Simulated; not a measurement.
At II, 84 electrons, occupied as [Hg] 6p3 7d1 (not the ground configuration). Method: Dirac Kohn-Sham, BLYP, spin-unpolarised, spherical densities, finite nucleus; open shells are shared between the two j in proportion to 2j + 1; Fermi nuclear charge, rms radius 5.5391 fm; computed with a radial shooting solver on a logarithmic mesh with Libxc functionals.

Spin-orbit splittings of the eigenvalues, e(l+1/2) - e(l-1/2), with zeta = 2 splitting/(2l+1) and mean radii in bohr:

shell  occ.  splitting (eV)  zeta (eV)  <r> j=l-1/2  <r> j=l+1/2
2p        6            2600       1734      0.05196      0.06125
3p        6           586.2      390.8       0.1559       0.1728
3d       10           123.3      49.31       0.1498       0.1548
4p        6           146.4      97.61       0.3632       0.3983
4d       10           27.30      10.92       0.4000       0.4110
4f       14           6.496      1.856       0.4149       0.4208
5p        6           29.90      19.93       0.8344       0.9201
5d       10           3.942      1.577        1.099        1.135
6p        3           3.748      2.499        2.189        2.442
7d        1         0.04496    0.01798        9.195        9.258

The calculation behind this needed 0.24 s (wall time) on one thread (processor not recorded).
